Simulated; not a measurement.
Values are calculated unless marked as measured or tabulated.
Species: the hassium ion Hs10+. Configuration: [Rn] 5f12.

Level of theory: scalar-relativistic Kohn-Sham, BP86, spin-polarised, spherical densities, finite nucleus; open shells are filled with parallel spins first (spin-orbit coupling, left out, can overturn this in heavy ions); Fermi nuclear charge, rms radius 5.97 fm (estimated from 0.836 A^(1/3) + 0.57 fm) (a radial shooting solver on a logarithmic mesh with Libxc functionals).

Energy parts (eV):
part                       energy
total                 -1156544.86
kinetic                1485599.18
electron-nucleus      -3025970.16
Hartree                 401069.23
exchange-correlation    -17243.12

Orbitals (lengths in bohr, moments of r in powers of bohr; r(90%) holds 90 % of the orbital's charge):
[
 {"orbital": "1s up", "occ.": "1", "eigenvalue (eV)": "-174302.5", "r(90%)": "0.0199"},
 {"orbital": "1s down", "occ.": "1", "eigenvalue (eV)": "-174302.5", "r(90%)": "0.0199"},
 {"orbital": "2s up", "occ.": "1", "eigenvalue (eV)": "-34983.24", "r(90%)": "0.0696"},
 {"orbital": "2s down", "occ.": "1", "eigenvalue (eV)": "-34983.22", "r(90%)": "0.0696"},
 {"orbital": "2p up", "occ.": "3", "eigenvalue (eV)": "-26994.20", "r(90%)": "0.0717"},
 {"orbital": "2p down", "occ.": "3", "eigenvalue (eV)": "-26994.18", "r(90%)": "0.0717"},
 {"orbital": "3s up", "occ.": "1", "eigenvalue (eV)": "-9394.617", "r(90%)": "0.169"},
 {"orbital": "3s down", "occ.": "1", "eigenvalue (eV)": "-9394.138", "r(90%)": "0.169"},
 {"orbital": "3p up", "occ.": "3", "eigenvalue (eV)": "-7250.430", "r(90%)": "0.185"},
 {"orbital": "3p down", "occ.": "3", "eigenvalue (eV)": "-7249.899", "r(90%)": "0.185"},
 {"orbital": "3d up", "occ.": "5", "eigenvalue (eV)": "-5843.540", "r(90%)": "0.175"},
 {"orbital": "3d down", "occ.": "5", "eigenvalue (eV)": "-5843.111", "r(90%)": "0.175"},
 {"orbital": "4s up", "occ.": "1", "eigenvalue (eV)": "-2738.478", "r(90%)": "0.350"},
 {"orbital": "4s down", "occ.": "1", "eigenvalue (eV)": "-2738.171", "r(90%)": "0.350"},
 {"orbital": "4p up", "occ.": "3", "eigenvalue (eV)": "-2043.197", "r(90%)": "0.392"},
 {"orbital": "4p down", "occ.": "3", "eigenvalue (eV)": "-2042.950", "r(90%)": "0.392"},
 {"orbital": "4d up", "occ.": "5", "eigenvalue (eV)": "-1507.214", "r(90%)": "0.413"},
 {"orbital": "4d down", "occ.": "5", "eigenvalue (eV)": "-1506.933", "r(90%)": "0.413"},
 {"orbital": "4f up", "occ.": "7", "eigenvalue (eV)": "-994.7094", "r(90%)": "0.408"},
 {"orbital": "4f down", "occ.": "7", "eigenvalue (eV)": "-994.2555", "r(90%)": "0.408"},
 {"orbital": "5s up", "occ.": "1", "eigenvalue (eV)": "-799.1016", "r(90%)": "0.684"},
 {"orbital": "5s down", "occ.": "1", "eigenvalue (eV)": "-797.8233", "r(90%)": "0.684"},
 {"orbital": "5p up", "occ.": "3", "eigenvalue (eV)": "-569.6793", "r(90%)": "0.789"},
 {"orbital": "5p down", "occ.": "3", "eigenvalue (eV)": "-568.1099", "r(90%)": "0.789"},
 {"orbital": "5d up", "occ.": "5", "eigenvalue (eV)": "-377.0936", "r(90%)": "0.908"},
 {"orbital": "5d down", "occ.": "5", "eigenvalue (eV)": "-375.4206", "r(90%)": "0.908"},
 {"orbital": "5f up", "occ.": "7", "eigenvalue (eV)": "-198.3672", "r(90%)": "1.14"},
 {"orbital": "5f down", "occ.": "5", "eigenvalue (eV)": "-196.7770", "r(90%)": "1.14"},
 {"orbital": "6s up", "occ.": "1", "eigenvalue (eV)": "-254.1912", "r(90%)": "1.38"},
 {"orbital": "6s down", "occ.": "1", "eigenvalue (eV)": "-253.0417", "r(90%)": "1.38"},
 {"orbital": "6p up", "occ.": "3", "eigenvalue (eV)": "-189.2443", "r(90%)": "1.65"},
 {"orbital": "6p down", "occ.": "3", "eigenvalue (eV)": "-188.4663", "r(90%)": "1.65"}
]

The highest occupied level is 6p down at -188.47 eV. Summed over all electrons, <r^2> = 29.54 bohr^2, which gives a Langevin (diamagnetic) susceptibility term of -23.4 x 10^-6 cm^3/mol.

Cost: the run behind this took 0.34 s of wall time on one thread (processor not recorded).
